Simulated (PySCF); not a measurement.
A survey of ²⁹Si NMR shifts

Calculated, not measured (PySCF 2.14): geometry: GFN2-xTB, GIAO PBE0/pcSseg-1 shieldings. Fast rotation and ring inversion assumed for equivalent nuclei, non-relativistic, isolated molecule, a single conformation.

Shieldings were converted by a linear fit to measured shifts: ²⁹Si: δ = 279.94 − 0.822σ (rms 8.9 ppm, 72 shifts, 25.8 ppm with the 6 outliers that the fit left out vs TMS, solution or neat liquid). A few per cent of atoms miss by over 2 rms, more outside the fitted compound classes.

Q: Give the ²⁹Si shifts of `C/C=C\S[SiH2]O[SiH3]`, `[SiH3]C[Si@H]1COCS1`, `C[Si@@H]1[Si@@H](C)[SiH2][Si@@H]1O[SiH3]`, `N#C[C@@H](C=O)[SiH]([SiH3])[SiH3]`, `C=C[SiH2][Si]([SiH3])([SiH3])[SiH2]O`.

A: 
| compound | environment | δ (ppm) |
| --- | --- | --- |
| [CH3:1]/[CH:2]=[CH:3]\[S:4][SiH2:5][O:6][SiH3:7] | Si5: silicon bonded to O, S, 2 H | -24.2 |
| [CH3:1]/[CH:2]=[CH:3]\[S:4][SiH2:5][O:6][SiH3:7] | Si7: silicon bonded to O, 3 H | -39.3 |
| [SiH3:1][CH2:2][Si@H:3]1[CH2:4][O:5][CH2:6][S:7]1 | Si3: silicon bonded to 2 C, S, H, in a 5-membered ring | -2.6 |
| [SiH3:1][CH2:2][Si@H:3]1[CH2:4][O:5][CH2:6][S:7]1 | Si1: silicon bonded to C, 3 H | -72.8 |
| [CH3:1][Si@@H:2]1[Si@@H:3]([CH3:4])[SiH2:5][Si@@H:6]1[O:7][SiH3:8] | Si6: silicon bonded to O, 2 Si, H, in a 4-membered ring | 8.1 |
| [CH3:1][Si@@H:2]1[Si@@H:3]([CH3:4])[SiH2:5][Si@@H:6]1[O:7][SiH3:8] | Si2: silicon bonded to C, 2 Si, H, in a 4-membered ring | -36.8 |
| [CH3:1][Si@@H:2]1[Si@@H:3]([CH3:4])[SiH2:5][Si@@H:6]1[O:7][SiH3:8] | Si8: silicon bonded to O, 3 H | -42.4 |
| [CH3:1][Si@@H:2]1[Si@@H:3]([CH3:4])[SiH2:5][Si@@H:6]1[O:7][SiH3:8] | Si3: silicon bonded to C, 2 Si, H, in a 4-membered ring | -53.9 |
| [CH3:1][Si@@H:2]1[Si@@H:3]([CH3:4])[SiH2:5][Si@@H:6]1[O:7][SiH3:8] | Si5: silicon bonded to 2 Si, 2 H, in a 4-membered ring | -81.5 |
| [N:1]#[C:2][C@@H:3]([CH:4]=[O:5])[SiH:6]([SiH3:7])[SiH3:8] | Si6: silicon bonded to C, 2 Si, H | -38.2 |
| [N:1]#[C:2][C@@H:3]([CH:4]=[O:5])[SiH:6]([SiH3:7])[SiH3:8] | Si7: silicon bonded to Si, 3 H | -98.9 |
| [N:1]#[C:2][C@@H:3]([CH:4]=[O:5])[SiH:6]([SiH3:7])[SiH3:8] | Si8: silicon bonded to Si, 3 H | -99.1 |
| [CH2:1]=[CH:2][SiH2:3][Si:4]([SiH3:5])([SiH3:6])[SiH2:7][OH:8] | Si7: silicon bonded to O, Si, 2 H | -19.5 |
| [CH2:1]=[CH:2][SiH2:3][Si:4]([SiH3:5])([SiH3:6])[SiH2:7][OH:8] | Si3: silicon bonded to C, Si, 2 H | -61.9 |
| [CH2:1]=[CH:2][SiH2:3][Si:4]([SiH3:5])([SiH3:6])[SiH2:7][OH:8] | Si5/6: silicon bonded to Si, 3 H (×2) | -100.4 |
| [CH2:1]=[CH:2][SiH2:3][Si:4]([SiH3:5])([SiH3:6])[SiH2:7][OH:8] | Si4: silicon bonded to 4 Si | -130.4 |

Q: Order these by ²⁹Si shift, lowest first.
A. C=C[C@@H](CS)C1=C[SiH2]C1
B. O=C(F)c1sccc1[SiH3]
C. CC#C[Si@@H]1C[C@H]1SCC

A: C (-128.9 ppm, silicon bonded to 3 C, H, in a 3-membered ring), B (-71.5 ppm, silicon bonded to C, 3 H), A (-49.4 ppm, silicon bonded to 2 C, 2 H, in a 4-membered ring).

Cost: 8 timed runs behind this (PBE0/pcSseg-1 NMR shielding; inputs of 14 to 22 atoms) needed 53 s to 3 min of wall time each (median 87 s), on one thread of various Arm Neoverse and Intel Xeon processors (where recorded). Some hosts were shared with other jobs.
